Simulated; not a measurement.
U6+, 86 electrons, occupied as [Rn] (the NIST ground configuration).

All-electron calculation, scalar-relativistic Kohn-Sham, LDA (Slater exchange, Perdew-Wang correlation), spin-polarised, spherical densities, finite nucleus; Fermi nuclear charge, rms radius 5.8571 fm. Program: a radial shooting solver on a logarithmic mesh with Libxc functionals.

Energy parts (hartree):
total: -27940.8220
kinetic: 32804.2861
electron-nucleus: -70455.8544
Hartree: 10165.7993
exchange-correlation: -455.0529

Orbitals (lengths in bohr, moments of r in powers of bohr; <r^-3> diverges for s and p1/2; r(max) is where P^2 peaks; r(90%) holds 90 % of the orbital's charge):
| orbital | occ. | eigenvalue (hartree) | <r^4> | r(max) | r(90%) | <r^-3> |
|---|---|---|---|---|---|---|
| 1s | 2 | -4259.592 | 1.965e-07 | 0.008138 | 0.0253 | - |
| 2s | 2 | -798.8877 | 0.00002691 | 0.04835 | 0.0896 | - |
| 2p | 6 | -665.0050 | 0.00002443 | 0.04128 | 0.0874 | 47450 |
| 3s | 2 | -203.8437 | 0.0009493 | 0.1368 | 0.217 | - |
| 3p | 6 | -166.6558 | 0.001130 | 0.1395 | 0.228 | 11510 |
| 3d | 10 | -134.2067 | 0.0008717 | 0.1140 | 0.214 | 1280 |
| 4s | 2 | -54.00601 | 0.01921 | 0.3046 | 0.458 | - |
| 4p | 6 | -41.84430 | 0.02664 | 0.3255 | 0.498 | 3028 |
| 4d | 10 | -29.55894 | 0.03348 | 0.3285 | 0.530 | 307.0 |
| 4f | 14 | -16.53324 | 0.03855 | 0.2850 | 0.549 | 68.58 |
| 5s | 2 | -14.16637 | 0.3418 | 0.6324 | 0.938 | - |
| 5p | 6 | -10.37169 | 0.5566 | 0.7020 | 1.06 | 728.0 |
| 5d | 10 | -6.35155 | 1.091 | 0.7920 | 1.26 | 61.14 |
| 5f | 0 | -2.64681 | 4.858 | 1.003 | 1.84 | 7.582 |
| 6s | 2 | -4.21994 | 6.418 | 1.311 | 1.95 | - |
| 6p | 6 | -3.17118 | 12.12 | 1.523 | 2.29 | 153.6 |
| 6d | 0 | -2.07638 | 31.72 | 1.910 | 2.93 | 11.00 |
| 7s | 0 | -1.82883 | 84.78 | 2.618 | 3.71 | - |
| 7p | 0 | -1.47392 | 154.0 | 3.052 | 4.31 | 48.29 |

The highest occupied level is 6p at -86.292 eV. The density falls to 0.001 e/bohr^3 at r = 3.18 bohr. Summed over all electrons, <r^2> = 40.35 bohr^2, which gives a Langevin (diamagnetic) susceptibility term of -32 x 10^-6 cm^3/mol.

The calculation behind this took 12 s on one thread (processor not recorded).
